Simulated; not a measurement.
Input:
A basis named .json is the Basis Set Exchange file of that set.

Input:
```yaml
crystal:
  periodic: [false, false, false]
  atoms:
    - {symbol: Si, position_ang: [1.19539252, -0.12168310, 0.01645495]}
    - {symbol: Si, position_ang: [-1.16229105, 0.12120571, -0.02749547]}
    - {symbol: H, position_ang: [2.12967456, 0.96629337, 0.36680398]}
    - {symbol: H, position_ang: [1.89726773, -1.39723520, -0.22779539]}
    - {symbol: H, position_ang: [-1.45318068, -0.20595896, 1.38667991]}
    - {symbol: H, position_ang: [-1.39983874, 1.52947855, -0.38173963]}
    - {symbol: H, position_ang: [-1.63734345, -0.88589432, -0.98938161]}
basis:
  gaussian:
    orbitals: aug-cc-pV_Q+d_Z.json
hamiltonian:
  xc: hf
total_charge: 1
```

Task: Which total energy does the run end on?

Result: -580.50443 Eh (HF/aug-cc-pV(Q+d)Z). The basis has 408 functions.
